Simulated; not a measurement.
The numbers below are computed, except where a source is named.
Question: These are the eigenvalues of the occupied orbitals of an atom or ion with whole-number occupations (hartree). Level of theory: scalar-relativistic Kohn-Sham, PBEsol, spin-polarised, spherical densities, point nucleus (a radial shooting solver on a logarithmic mesh with Libxc functionals).

orbital  eigenvalue
1s up     -6666.740
1s down   -6665.564
2s up     -1699.328
2s down   -1696.841
2p up     -1428.373

Which element is it, and in what charge state? The configuration may be excited. Open shells, if any, are filled with parallel spins first.

Answer: Z = 106, seaborgium, charge +101: Sg101+ in [He] 2s2 2p1. The list shows which subshells hold electrons but not how many an open one holds; the 1s level, -6666.7 hartree, gives Z - s = 115.5 by -(Z - s)^2/2, which with screening and relativity narrows Z to a few neighbours, and the depths of the outer levels then fix element, charge and occupations together.

Time and hardware: the run behind this took 0.11 s of wall time on one thread of Intel Xeon Platinum 8375C. The host was shared with other jobs, which can slow a run.
